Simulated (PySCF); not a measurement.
# Magnetic susceptibility: SMILES C#CC(=O)O/C=C/OC=O, C₆H₄O₄

Geometry (Å), atoms numbered from 1 in this order:
```xyz
14

C     4.2627    0.2108    0.2962
C     3.1013   -0.0799    0.2178
C     1.7253   -0.4991    0.1063
O     1.3811   -1.5964   -0.2442
O     0.9203    0.5225    0.4536
C    -0.4460    0.4603    0.4588
C    -1.1969   -0.5941    0.1475
O    -2.5731   -0.6462    0.1590
C    -3.3576    0.3721    0.4827
O    -3.0423    1.4764    0.8139
H     5.2759    0.4806    0.3683
H    -0.8523    1.4148    0.7601
H    -0.7967   -1.5496   -0.1573
H    -4.4023    0.0273    0.3953
```

Method used: GIAO HF/pcSseg-1 magnetisability, rotational g tensor and spin-rotation constants, non-relativistic, gas phase (PySCF 2.14.0). Geometry: GFN2-xTB.

Question: What are the magnetisability and the molar susceptibility?

Answer: Isotropic -1142 × 10⁻³⁰ J/T², or -68.8 × 10⁻⁶ cm³/mol; principal values -1309, -1165, -953 × 10⁻³⁰ J/T², anisotropy 311 × 10⁻³⁰ J/T² (root of half the summed squared differences of the principal values). The susceptibility is in cgs units.

Question: Split it along the inertial axes a, b, c into diamagnetic and paramagnetic parts about the centre of mass, with the quadrupole moment.

Answer: 
| axis | χ (10⁻⁶ cm³/mol) | diamagnetic (10⁻⁶ cm³/mol) | paramagnetic (10⁻⁶ cm³/mol) | summed x² of all electrons (Å²) | quadrupole Θ (D Å) |
| --- | --- | --- | --- | --- | --- |
| a | -69.0 | -339.6 | 270.6 | 472.6 | +21.36 |
| b | -58.5 | -2055.3 | 1996.9 | 68.2 | -15.63 |
| c | -78.8 | -2294.3 | 2215.5 | 11.9 | -5.73 |

Anisotropies 2χaa − χbb − χcc = -0.8 and 2χbb − χaa − χcc = +30.9 × 10⁻⁶ cm³/mol. Θ is traceless in Buckingham's convention.

Question: And the rotational g tensor?

Answer: 
```tsv
axis	rotational constant (GHz)	g	nuclear part	electronic part
a	4.8718	-0.0855	0.5338	-0.6193
b	0.5730	-0.0070	0.5305	-0.5376
c	0.5127	-0.0028	0.5309	-0.5337
```
Asymmetric top; isotopes 12C, 1H, 16O; no vibrational averaging.

Time and hardware: the PySCF run behind this (14 atoms in its input) took 18 s (wall time) on one thread of Arm Neoverse V2, with a peak memory of 0.83 GiB. The host was shared with other jobs, which can slow a run.
